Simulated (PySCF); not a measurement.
BrCs, charge -1, doublet, at the geometry of the source list (a state made from the parent by changing its charge; the spin is typed, not shown lowest) (core potentials on Cs) (in this run its highest filled SCF level lies above zero, so its values depend strongly on the basis, on diffuse functions most of all); BHANDHLYP/def2-SVP (PySCF).

This input is right and runs as meant.

The PySCF input:
```python
from pyscf import gto, scf, dft

mol = gto.Mole()
mol.atom = '''
    Cs   -1.00420000   -0.73990000   -0.87090000
    Br    1.00420000    0.73990000    0.87090000
'''
mol.basis = 'def2-svp'
mol.ecp = {'Cs': 'def2-svp'}
mol.charge = -1
mol.spin = 1
mol.verbose = 3
mol.build()

mf = dft.UKS(mol)
mf.xc = 'bhandhlyp'
mf.kernel()
```

It converges to -2594.02905 Eh.

Edit:
```diff
 mf = dft.UKS(mol)
-mf.xc = 'bhandhlyp'
+mf.xc = '50*HF + 0.5*B88, LYP'
 mf.kernel()
```

Question: What happens when this is run?

Answer: Exact exchange was typed in per cent. The run doesn't converge: `SCF not converged.`.

Edit:
```diff
 mf = dft.UKS(mol)
-mf.xc = 'bhandhlyp'
+mf.xc = '0.5*HF + B88, LYP'
 mf.kernel()
```

Question: What happens when this is run?

Answer: The exchange weights add up to more than one. The run ends without an error, but with the wrong result: -2640.69530 Eh against -2594.02905 Eh for the correct input (-46.67 Eh). Signs: functional in use 0.5*HF + B88, LYP in place of bhandhlyp.
